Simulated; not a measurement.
A set of 12 reactions (redistribution), with CCSD(T)/CBS values in kJ/mol:

```
                                                                             reaction      ΔE
      `[SiH3][SiH2][SiH2][SiH3]` + `BB(C)CC` → `CCB(C)[SiH3]` + `B[SiH2][SiH2][SiH3]`    29.9
 `[OH][GeH2][NH][SiH](O)O` + `CO[SiH](C)O` → `C[SiH](O)[O][GeH2][OH]` + `CN[SiH](O)O`   -40.2
                   `S[SiH2][SeH]` + `B[CH](C)[GeH3]` → `BC(C)[SiH2]S` + `[GeH3][SeH]`     3.5
                                 `CB[TeH]` + `O[CH2][ZnH]` → `C[BH][ZnH]` + `OC[TeH]`    98.1
            `CC[SiH](Cl)OC` + `[CH3][GeH2][I]` → `CO[SiH](Cl)I` + `C[CH2][GeH2][CH3]`    29.9
                 `O[Si](F)(Cl)[TeH]` + `[OH][GeH3]` → `O[Si](O)(F)Cl` + `[GeH3][TeH]`  -108.5
`[SiH3][O][Sc]([Cl])[Cl]` + `CS[SiH](N)O` → `N[SiH](O)S[SiH3]` + `C[O][Sc]([Cl])[Cl]`    77.1
                           `BN(C)BC` + `[SiH3][GaH2]` → `C[BH][GaH2]` + `BN(C)[SiH3]`    92.6
            `S[SiH2][SeH]` + `O[SiH2][CH2][GeH3]` → `O[SiH2]C[SiH2]S` + `[GeH3][SeH]`    -6.1
              `N[B]([GeH3])CF` + `C=C[SiH](Cl)Cl` → `Cl[SiH](Cl)[GeH3]` + `C=CB(N)CF`   -14.8
                    `SB(Cl)Br` + `[SiH3]C[SiH2]C=S` → `S=CB(S)Cl` + `[SiH3]C[SiH2]Br`   -37.5
                    `CO[SiH2]N[SiH2]Cl` + `[SiH3]P` → `CO[SiH2]P` + `[SiH3]N[SiH2]Cl`    22.9
```

Isolated molecules relaxed with PBE0-D4/def2-TZVP; ΔE leaves out vibrations. CCSD(T)/CBS is the MP2 limit (def2-TZVPP, def2-QZVPP) plus CCSD(T) − MP2 in def2-TZVPP, frozen cores. This one scheme is used for every species. DFT in def2-TZVPP. B3LYP here is the variant with VWN-RPA as its local correlation; programs differ in this. def2 core potentials past Kr. For Br, Ga, Ge, I, Sc, Se, Te outer-core shells are correlated without core-valence functions, which leaves a few kJ/mol of doubt a bond. Scalar relativity is left out up to krypton. Each species was taken in one conformer, which may not be the lowest.

Q: Give the mean, mean absolute and largest difference (level minus CCSD(T)/CBS, kJ/mol) for: r2SCAN-D4, PBE0-D4, ωB97X-V, B2PLYP, PBE0, B3LYP, HF/def2-TZVPP, CCSD(T)/def2-TZVPP, HF/def2-QZVPP, MP2/def2-QZVPP, SCS-MP2/def2-QZVPP, HF/CBS(def2), MP2/CBS(def2), CCSD/CBS(def2). (Best estimate.)

A: the program gave:
```json
{"level": "r2SCAN-D4", "mean": "-0.9", "mean absolute": "3.4", "largest": "-9.0"}
{"level": "PBE0-D4", "mean": "-1.0", "mean absolute": "4.6", "largest": "-13.7"}
{"level": "ωB97X-V", "mean": "-1.0", "mean absolute": "3.6", "largest": "-8.6"}
{"level": "B2PLYP", "mean": "-1.1", "mean absolute": "2.8", "largest": "-6.1"}
{"level": "PBE0", "mean": "-1.4", "mean absolute": "4.9", "largest": "-12.6"}
{"level": "B3LYP", "mean": "-2.1", "mean absolute": "5.0", "largest": "9.2"}
{"level": "HF/def2-TZVPP", "mean": "-3.6", "mean absolute": "9.0", "largest": "17.7"}
{"level": "CCSD(T)/def2-TZVPP", "mean": "-0.3", "mean absolute": "1.7", "largest": "-3.7"}
{"level": "HF/def2-QZVPP", "mean": "-3.7", "mean absolute": "9.6", "largest": "18.2"}
{"level": "MP2/def2-QZVPP", "mean": "0.8", "mean absolute": "1.7", "largest": "7.0"}
{"level": "SCS-MP2/def2-QZVPP", "mean": "-0.1", "mean absolute": "1.8", "largest": "4.1"}
{"level": "HF/CBS(def2)", "mean": "-3.8", "mean absolute": "9.7", "largest": "18.3"}
{"level": "MP2/CBS(def2)", "mean": "0.9", "mean absolute": "2.1", "largest": "6.5"}
{"level": "CCSD/CBS(def2)", "mean": "-0.6", "mean absolute": "1.5", "largest": "-3.6"}
```

The largest T1 diagnostic in the set is 0.015, for `C[O][Sc]([Cl])[Cl]` (customary mark 0.02).

CCSD(T)/CBS is a level of theory with its own doubt, and the functionals carry their triple-zeta basis error, so these figures describe this set and don't rank the functionals.

Wall times of runs on species here (5 to 16 atoms): PBE0-D4/def2-TZVPP single point (46 runs), 0.4 to 38 s each on 2 to 4 threads, plus one NVIDIA H100 GPU for 5 of the runs; r2SCAN-D4/def2-TZVPP single point (46 runs), 0.75 to 30 s each on 2 to 4 threads, plus one NVIDIA H100 GPU for 5 of the runs; CCSD(T)/def2-QZVPP single point (4 runs), 14 to 29 s each on 2 to 4 threads, plus one NVIDIA H100 GPU for 3 of the runs; MP2/def2-QZVPP single point (40 runs), 5.5 to 55 s each on 2 to 4 threads, plus one NVIDIA H100 GPU for 5 of the runs; CCSD(T)/def2-TZVPP single point (44 runs), 2.5 s to 16 min each on 2 to 4 threads, plus one NVIDIA H100 GPU for 7 of the runs; PBE0-D4/def2-TZVP vibrational analysis (29 runs), 11 s to 4.9 min each on 2 to 4 threads. They ran on various AMD EPYC, Arm Neoverse and Intel Xeon processors (where recorded). Some hosts and some GPUs were shared, and the program was a development build.
